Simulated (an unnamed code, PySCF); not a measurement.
PySCF was given this input:
```python
from pyscf import gto, scf, dft

mol = gto.M(
    atom='''
C    -1.21496857    1.15570888   -1.63644689
C    -0.71599883   -0.14097393   -1.06652327
C     0.65826560   -0.57857170   -1.50768188
C    -1.75450443   -1.22049247   -0.96014708
Te    0.48207736    0.13130616    0.84593827
H    -2.08176034    1.52024011   -1.08859853
H    -1.53424090    0.98774796   -2.66612809
H    -0.44707509    1.92869636   -1.64115046
H     1.46570108   -0.52179477   -0.66404152
H     0.69586907   -1.63400017   -1.77949510
H     1.08461536    0.07810005   -2.26678253
H    -2.62602512   -0.87678817   -0.40637109
H    -1.36699880   -2.12279332   -0.48804040
H    -2.09487037   -1.48135303   -1.96338776
''',
    basis='sto-3g',
    charge=1,
    verbose=4,
)

mf = dft.RKS(mol)
mf.xc = 'wb97x'
mf.grids.atom_grid = (99, 590)
mf.grids.prune = None
mf.kernel()
```

Q: Convert this to an input for the unnamed code.

A: This is not unique; one that fits is 
Unnamed-code input:
```yaml
crystal:
  periodic: [false, false, false]
  atoms:
    - {symbol: C, position_ang: [-1.21496857, 1.15570888, -1.63644689]}
    - {symbol: C, position_ang: [-0.71599883, -0.14097393, -1.06652327]}
    - {symbol: C, position_ang: [0.65826560, -0.57857170, -1.50768188]}
    - {symbol: C, position_ang: [-1.75450443, -1.22049247, -0.96014708]}
    - {symbol: Te, position_ang: [0.48207736, 0.13130616, 0.84593827]}
    - {symbol: H, position_ang: [-2.08176034, 1.52024011, -1.08859853]}
    - {symbol: H, position_ang: [-1.53424090, 0.98774796, -2.66612809]}
    - {symbol: H, position_ang: [-0.44707509, 1.92869636, -1.64115046]}
    - {symbol: H, position_ang: [1.46570108, -0.52179477, -0.66404152]}
    - {symbol: H, position_ang: [0.69586907, -1.63400017, -1.77949510]}
    - {symbol: H, position_ang: [1.08461536, 0.07810005, -2.26678253]}
    - {symbol: H, position_ang: [-2.62602512, -0.87678817, -0.40637109]}
    - {symbol: H, position_ang: [-1.36699880, -2.12279332, -0.48804040]}
    - {symbol: H, position_ang: [-2.09487037, -1.48135303, -1.96338776]}
basis:
  gaussian:
    orbitals: STO-3G
hamiltonian:
  xc: {name: wB97X}
total_charge: 1
accuracy: high
```

Both were run: PySCF gave -6705.072205 Eh and the unnamed code -6705.072716 Eh, 0.511 mEh apart.
